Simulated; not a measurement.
All-electron atom: Cs38+ in [Ne] 3s2 3p5. Calculated with a radial shooting solver on a logarithmic mesh with Libxc functionals: scalar-relativistic Kohn-Sham, SOGGA, spin-polarised, spherical densities, finite nucleus; open shells are filled with parallel spins first (spin-orbit coupling, left out, can overturn this in heavy ions); Fermi nuclear charge, rms radius 4.8041 fm.

Local quantities along the radius. ELF = 1/(1 + alpha^2) is the electron localisation function; alpha = (tau - tau_W)/tau_unif compares the Pauli kinetic energy density with that of the uniform gas (summed over spins); -r V(r) is the screened charge that the Kohn-Sham potential of spin up presents (atomic units). tau is taken from the large components.

r (bohr)    ELF    alpha  -r V(r)
0.001133  0.999  0.02346    54.79
0.001406  0.999  0.02372    54.73
0.001759  0.999  0.02441    54.66
0.002183  0.999  0.02557    54.57
0.002709  0.999  0.02737    54.45
0.003362  0.999  0.03004    54.31
0.004207  0.999  0.03415    54.13
0.005221  0.998  0.04006    53.92
0.006479  0.998  0.04901    53.66
0.008042  0.996  0.06304    53.34
0.01006   0.992  0.08718    52.94
0.01249   0.984   0.1280    52.48
0.0155    0.960   0.2030    51.93
0.01923   0.892   0.3472    51.30
0.02406   0.713   0.6348    50.54
0.02986   0.464    1.075    49.70
0.03706   0.328    1.431    48.76
0.046     0.379    1.280    47.75
0.05755   0.591   0.8313    46.63
0.07142   0.772   0.5439    45.51
0.08864   0.828   0.4558    44.36
0.11      0.720   0.6242    43.22
0.1365    0.303    1.515    42.13
0.1708    0.155    2.337    41.09
0.212     0.511   0.9788    40.38
0.2631    0.850   0.4206    39.73
0.3266    0.883   0.3645    39.18
0.4086    0.759   0.5637    38.71
0.5071    0.346    1.374    38.53
0.6293    0.032    5.515    38.33
0.781     0.001    40.03    38.13

On this mesh the ELF has minima near r = 0.037, 0.17 bohr, which separate the shells, and maxima near 0.089 (0.83), 0.29 (0.89).

The calculation behind this took 0.13 s of wall time on one thread of Arm Neoverse V1. The host was shared, so the time is rough.
